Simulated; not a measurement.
Ionisation ladder of argon, from Ar I to Ar XVIII. Each ion is in the ground configuration listed by NIST, and IE = E(next ion) - E(this ion), with E = 0 for the bare nucleus. Calculated with a radial shooting solver on a logarithmic mesh with Libxc functionals: Dirac Kohn-Sham, PBE, spin-unpolarised, spherical densities, point nucleus; open shells are shared between the two j in proportion to 2j + 1.

\begin{tabular}{lrrrrrrrrr}
species & configuration & E (hartree) & IE, Delta-SCF (eV) & -e(HOMO) (eV) & HOMO & <r> HOMO (bohr) & IE, NIST (eV) & kind & error (eV) \\ \hline
Ar I & [Ar] & -529.23208 & 16.058 & 10.211 & 3p3/2 & 1.67 & 15.760 & exp. & +0.298 \\
Ar II & [Ne] 3s2 3p5 & -528.64196 & 28.660 & 22.051 & 3p3/2 & 1.56 & 27.630 & exp. & +1.030 \\
Ar III & [Ne] 3s2 3p4 & -527.58874 & 42.584 & 35.346 & 3p3/2 & 1.47 & 40.74 & semi-emp. & +1.849 \\
Ar IV & [Ne] 3s2 3p3 & -526.02379 & 57.636 & 49.853 & 3p3/2 & 1.40 & 59.6 & semi-emp. & -1.944 \\
Ar V & [Ne] 3s2 3p2 & -523.90571 & 73.661 & 65.406 & 3p3/2 & 1.34 & 74.8 & semi-emp. & -1.179 \\
Ar VI & [Ne] 3s2 3p1 & -521.19872 & 90.507 & 81.860 & 3p3/2 & 1.28 & 91.29 & exp. & -0.783 \\
Ar VII & [Ne] 3s2 & -517.87265 & 125.16 & 116.05 & 3s1/2 & 1.19 & 124.4 & semi-emp. & +0.8 \\
Ar VIII & [Ne] 3s1 & -513.27301 & 143.60 & 134.31 & 3s1/2 & 1.15 & 143.46 & semi-emp. & +0.1 \\
Ar IX & [Ne] & -507.99598 & 424.62 & 394.56 & 2p3/2 & 0.370 & 422.6 & semi-emp. & +2.0 \\
Ar X & [He] 2s2 2p5 & -492.39149 & 485.05 & 453.56 & 2p3/2 & 0.359 & 479.8 & semi-emp. & +5.3 \\
Ar XI & [He] 2s2 2p4 & -474.56607 & 548.17 & 515.30 & 2p3/2 & 0.348 & 540 & semi-emp. & +7.8 \\
Ar XII & [He] 2s2 2p3 & -454.42137 & 613.80 & 579.65 & 2p3/2 & 0.338 & 619.0 & semi-emp. & -5.2 \\
Ar XIII & [He] 2s2 2p2 & -431.86460 & 681.76 & 646.42 & 2p3/2 & 0.329 & 685.5 & semi-emp. & -3.7 \\
Ar XIV & [He] 2s2 2p1 & -406.81050 & 751.74 & 715.39 & 2p3/2 & 0.321 & 755.1 & semi-emp. & -3.4 \\
Ar XV & [He] 2s2 & -379.18462 & 856.98 & 826.76 & 2s1/2 & 0.362 & 855.5 & semi-emp. & +1.5 \\
Ar XVI & [He] 2s1 & -347.69134 & 915.93 & 886.95 & 2s1/2 & 0.357 & 918.38 & theory & -2.4 \\
Ar XVII & [He] & -314.03139 & 4146.0 & 4011.8 & 1s1/2 & 0.0848 & 4120.7 & theory & +25.3 \\
Ar XVIII & 1s1 & -161.66826 & 4399.2 & 4278.9 & 1s1/2 & 0.0833 & 4426.2 & theory & -27.0 \\
\end{tabular}

Reference values: NIST Atomic Spectra Database (exp. = measured, semi-emp. = semi-empirical, theory = theoretical value adopted there). Errors are taken from the NIST values before rounding. The ionisation energy per charge of the ion left behind rises most, in proportion, at Ar XVII ([He]), from 57.246 to 243.88 eV. Against the entries that are not theoretical the mean signed error is +0.4 % and the largest +4.5 %. Spin polarisation and multiplet splitting are left out, so open shells lie too high by an amount that depends on their filling.

Beside tabulated values, note that spin-unpolarised runs miss the spin-polarisation part of the exchange energy of open shells.

Run times: 18 timed runs behind this needed 0.02 to 0.08 s of wall time each (median 0.05 s), on one thread (processor not recorded).
